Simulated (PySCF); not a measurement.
## How the functional moves excitation energies

Compound: C2H8GaN.
Numbering: `[CH3:1][N:2]([CH3:3])[GaH2:4]` (hydrogens: H5, H6, H7 on C1; H8, H9, H10 on C3; H11, H12 on Ga4)

Linear-response calculations in the def2-SVPD basis (PySCF; singlets by full response, triplets Tamm–Dancoff, core orbitals frozen in the response; HF means time-dependent Hartree–Fock). 'Strongest' is the level of largest summed f among the singlets computed (10 roots, of which the last may lack a degenerate partner); it can jump between rows when another state enters that window. S1 is the lowest singlet of each run and needn't be the same state throughout; f(S1) is that of one state. Isolated species at its PBE0-D3(BJ)/def2-SVP geometry, gas phase. Relativistic effects, spin–orbit coupling among them, are left out although an element past zinc is present.

```
functional                               kind  S1 (eV)  f(S1)  strongest (eV)  T1 (eV)  HOMO (eV)  gap (eV)  ionisation energy, ΔSCF (eV)
       LDA                                LDA     4.31  0.162            4.31     3.20      -5.35      3.52                          8.45
       PBE                                GGA     4.34  0.158            4.34     3.19      -5.21      3.60                          8.25
     B3LYP  global hybrid, 20% exact exchange     4.63  0.155            4.63     3.49      -6.18      5.07                          8.30
      PBE0  global hybrid, 25% exact exchange     4.74  0.155            4.74     3.58      -6.36      5.51                          8.22
 BHandHLYP  global hybrid, 50% exact exchange     5.14  0.151            5.14     3.99      -7.48      7.34                          8.08
   wB97X-D             range-separated hybrid     5.00  0.157            8.22     4.00      -8.19      8.98                          8.27
   LC-wPBE             range-separated hybrid     5.44  0.156            8.69     4.25      -8.98     10.17                          8.33
        HF                       Hartree–Fock     6.05  0.146            9.07     4.73      -9.31     11.03                   not settled
```

Problem. What does CAM-B3LYP (range-separated hybrid) give?

Solution. S1 (eV) 4.98, f(S1) 0.154, strongest (eV) 4.98, T1 (eV) 3.82, HOMO (eV) -7.70, gap (eV) 7.73, ionisation energy, ΔSCF (eV) 8.31. S1 runs from 4.31 eV (LDA) to 6.05 eV (HF), a spread of 1.74 eV, while the orbital gap spreads over 7.5 eV. Along PBE (0%), B3LYP (20%), PBE0 (25%), BHandHLYP (50%), HF (100%) S1 rises with the share of exact exchange. −ε(HOMO) comes closest to its own ΔSCF ionisation energy with wB97X-D (-0.08 eV) and misses most with LDA (-3.11 eV). 'Not settled' means that the ion's SCF failed to converge or may have ended in another state than the lowest.

Cost: 9 timed runs behind this (inputs of 12 atoms) needed 8.9 s to 2.3 min of wall time each (median 34 s), on one thread (processor not recorded). For example: TDDFT HF/def2-SVPD, 8.9 s; TDDFT PBE0/def2-SVPD, 28 s; TDDFT B3LYP/def2-SVPD, 28 s; TDDFT LDA/def2-SVPD, 39 s; TDDFT LC-wPBE/def2-SVPD, 45 s; TDDFT wB97X-D/def2-SVPD, 2.3 min. The times give a sense of scale, and aren't a controlled comparison.
